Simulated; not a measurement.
Reactions of C2H2Cl2Si (`C#C[SiH](Cl)Cl`).

Isolated molecules relaxed with PBE0-D4/def2-TZVP; ΔE leaves out vibrations. CCSD(T)/CBS is the MP2 limit (def2-TZVPP, def2-QZVPP) plus CCSD(T) − MP2 in def2-TZVPP, frozen cores. This one scheme is used for every species. Functionals use def2-TZVPP. B3LYP here is the variant with VWN-RPA as its local correlation; programs differ in this. Elements past krypton have def2 core potentials. For Ge, Te outer-core shells are correlated without core-valence functions, which leaves a few kJ/mol of doubt a bond. Scalar relativity is left out up to krypton. One conformer a species, not always the lowest.

```
                                                                         reaction  ωB97X-V (kcal/mol)  HF/CBS(def2) (kcal/mol)  B2PLYP (kcal/mol)  B3LYP-D4 (kcal/mol)
                              `C#C[SiH](Cl)Cl` + H–F → `F[SiH](Cl)Cl` + acetylene               -26.6                    -30.5              -26.5                -25.7
  `C#C[SiH](Cl)Cl` + `C=[C](Cl)[AlH][F]` → `C#C[Si](Cl)(Cl)Cl` + `C=[CH][AlH][F]`               -34.5                    -35.6              -34.4                -34.2
`C#C[SiH](Cl)Cl` + `C#[C][Al]([OH])[OH]` → `C#C[Si](Cl)(Cl)C#C` + `[OH][AlH][OH]`                 6.5                      9.0                6.7                  5.9
            `C#C[SiH](Cl)Cl` + `C=C[SiH2]S` → `C=C[SiH2]S[SiH](Cl)Cl` + acetylene                -8.4                     -3.0               -5.7                 -8.8
             `C#C[SiH](Cl)Cl` + `[OH][GeH3]` → `Cl[SiH](Cl)[O][GeH3]` + acetylene               -23.7                    -26.7              -22.9                -23.6
                     `C#C[SiH](Cl)Cl` + `Cn1cccc1` → `C#C[Si](C)(Cl)Cl` + pyrrole               -17.8                    -16.3              -17.4                -17.5
      `C#C[SiH](Cl)Cl` + `C[SiH2]C[SiH2]F` → `C#C[SiH](F)Cl` + `C[SiH2]C[SiH2]Cl`                -2.0                     -3.2               -2.2                 -1.7
                      `C#C[SiH](Cl)Cl` + `CC[TeH]` → `CC[SiH](Cl)Cl` + `C#C[TeH]`                 3.1                      5.2                4.7                  4.3
                       `C#C[SiH](Cl)Cl` + `CC(O)O` → `C#COC(C)O` + dichlorosilane                27.9                     28.4               29.5                 28.0
                             `C#C[SiH](Cl)Cl` + CH₃NH₂ → `C#CNC` + dichlorosilane                17.1                     17.5               18.4                 17.2
```

Problem. Give the CCSD(T)/CBS values in the same order. (Best estimate.)

Solution. The calculation gave: -24.9, -35.1, 6.6, -8.5, -23.6, -18.2, -2.1, 4.9, 31.9, 20.7 kcal/mol.

Largest T1 diagnostic: 0.013, for `C#[C][Al]([OH])[OH]`.

Wall-clock times of runs on species here (2 to 14 atoms): PBE0-D4/def2-TZVPP single point (28 runs), 0.15 to 13 s each on 2 to 4 threads, plus one NVIDIA H100 GPU for 2 of the runs; B3LYP-D4/def2-TZVPP single point (28 runs), 0.25 to 28 s each on 2 to 4 threads, plus one NVIDIA H100 GPU for 2 of the runs; CCSD(T)/def2-QZVPP single point (4 runs), 0.75 to 29 s each on 2 to 4 threads; PBE0-D4/def2-TZVP relaxation (28 runs), 0.76 s to 1.9 min each on 2 to 4 threads, plus one NVIDIA H100 GPU for 2 of the runs; CCSD(T)/def2-TZVPP single point (28 runs), 0.25 s to 15 min each on 2 to 4 threads, plus one NVIDIA H100 GPU for 3 of the runs; PBE0-D4/def2-TZVP vibrational analysis (24 runs), 1.2 s to 6.3 min each on 2 to 4 threads. They ran on various AMD EPYC, Arm Neoverse and Intel Xeon processors (where recorded). Some hosts and some GPUs were shared with other jobs. The program was a development build.
